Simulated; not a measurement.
Ac23+, configuration [Kr] 4d10 4f14 5s2 5p4.

Method: scalar-relativistic Kohn-Sham, PBEsol, spin-polarised, spherical densities, finite nucleus; open shells are filled with parallel spins first (spin-orbit coupling, left out, can overturn this in heavy ions); Fermi nuclear charge, rms radius 5.6697 fm; computed with a radial shooting solver on a logarithmic mesh with Libxc functionals.

Energy parts (hartree):
total: -25481.4084
kinetic: 29574.4398
electron-nucleus: -62817.2316
Hartree: 8178.5974
exchange-correlation: -417.2140

Orbitals (lengths in bohr, moments of r in powers of bohr):
orbital	occ.	eigenvalue (hartree)	<r>
1s up	1	-3951.236	0.01434
1s down	1	-3951.214	0.01434
2s up	1	-746.2565	0.06022
2s down	1	-746.2446	0.06022
2p up	3	-630.4672	0.05562
2p down	3	-630.4497	0.05562
3s up	1	-201.0356	0.1552
3s down	1	-201.0218	0.1552
3p up	3	-168.5738	0.1586
3p down	3	-168.5585	0.1586
3d up	5	-138.9228	0.1440
3d down	5	-138.9079	0.1440
4s up	1	-64.50041	0.3364
4s down	1	-64.47676	0.3363
4p up	3	-53.81145	0.3601
4p down	3	-53.78568	0.3600
4d up	5	-42.55788	0.3730
4d down	5	-42.52803	0.3727
4f up	7	-30.46542	0.3688
4f down	7	-30.43188	0.3681
5s up	1	-27.73003	0.6708
5s down	1	-27.58015	0.6699
5p up	3	-24.06481	0.7295
5p down	1	-23.90499	0.7293

The highest occupied level is 5p down at -650.49 eV. For comparison, the ionisation energy in NIST's Atomic Spectra Database is 670 eV (theoretical). In exact Kohn-Sham theory the highest level is minus the ionisation energy, but local and semilocal functionals leave it too shallow, through self-interaction and a potential that decays too fast; potentials with the right tail come closer. The density falls to 0.001 e/bohr^3 at r = 1.60 bohr. Summed over all electrons, <r^2> = 8.829 bohr^2, which gives a Langevin (diamagnetic) susceptibility term of -6.99 x 10^-6 cm^3/mol. The electron density at the nucleus is 5.303e+06 e/bohr^3 (large components only).

Cost: the calculation behind this took 0.22 s (wall time) on one thread (processor not recorded).
